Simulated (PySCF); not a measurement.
Finite-field polarisability of P(2+) (phosphorus, charge +2)

[Ne] 3s2 3p1, 2P determinant. Calculation: PySCF 2.14, in dyall-av2z (13s9p2d, 50 functions); the non-relativistic Hamiltonian (point nucleus). Frozen: [Ne]. Energy changes in a uniform field (μhartree):

```tsv
axis	F (au)	HF	MP2	CCSD	CCSD(T)
x	0.0045	-99.047	-95.009	-92.901	-92.830
x	0.009	-396.201	-380.054	-371.623	-371.336
y	0.0047	-101.228	-97.496	-94.717	-94.651
y	0.0094	-404.988	-390.068	-378.957	-378.694
```

By symmetry the remaining axis equals x.

Q: Derive α along x at CCSD(T) from the two fields.

A: With ΔE = −αF²/2 − γF⁴/24, α = −(16 ΔE(F) − ΔE(2F))/(6F²) = 9.168 bohr³.

Q: And the mean polarisability at each level?

A: The components xx, yy, zz at CCSD(T) are 9.168, 8.569, 9.168, the third axis being equal by symmetry to one of the two computed. Means: HF 9.576, MP2 9.198, CCSD 8.975, CCSD(T) 8.968 bohr³.

A double-zeta set is small for polarisabilities.
